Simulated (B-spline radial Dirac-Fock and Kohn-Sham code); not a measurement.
**Cross section and asymmetry of the 5d3/2 subshell of Fm⁶⁺**

System: Fm⁶⁺, 1s2 2s2 2p6 3s2 3p6 3d10 4s2 4p6 4d10 4f14 5s2 5p6 5d10 5f8 6s2 6p6. The computed 5d3/2 threshold is 249.7 eV; without correlation, outer thresholds are uncertain by 1 to 2 eV. With an open shell the threshold is an average over the terms of the final ion.

Level of theory: a relativistic central-field model (Hartree-Slater potential of the initial state, Latter tail, multipole expansion of the photon field, Dirac-Fock thresholds); a radial finite-basis atomic code. Interchannel coupling and autoionising resonances are not included, so magnitudes near threshold are approximate.

```
kinetic energy (eV)  σ (Mb)      β
                1.5   0.270   0.58
                1.9   0.268   0.61
                2.3   0.266   0.65
                2.9   0.263   0.69
                3.7   0.260   0.73
                4.6   0.256   0.78
                5.7   0.250   0.83
                7.2   0.243   0.88
                9.0   0.235   0.93
               11.2   0.224   0.97
               14.0   0.213   1.00
               17.5   0.202   1.02
               21.9   0.193   1.03
               27.4   0.178   1.01
               34.2   0.163   0.94
               42.8   0.147   0.81
               53.5   0.131   0.60
               66.9   0.117   0.30
               83.7   0.105  -0.07
              104.7  0.0972  -0.45
              130.9  0.0930  -0.75
              163.6  0.0921  -0.90
              204.6  0.0932  -0.88
              255.8  0.0945  -0.74
              319.9  0.0948  -0.51
              400.0  0.0929  -0.25
```

The cross section has a minimum of 0.092 Mb near 164 eV kinetic energy, a Cooper minimum, where a dipole matrix element changes sign; it needs a radial node in the bound orbital. It is largest at the lowest energy, 0.270 Mb. β ranges from -0.90 (at 163.6 eV) to 1.03.

Run: 6.0 s of CPU time on 1 thread of Neoverse-V2 (shared host), peak memory 0.46 GiB.
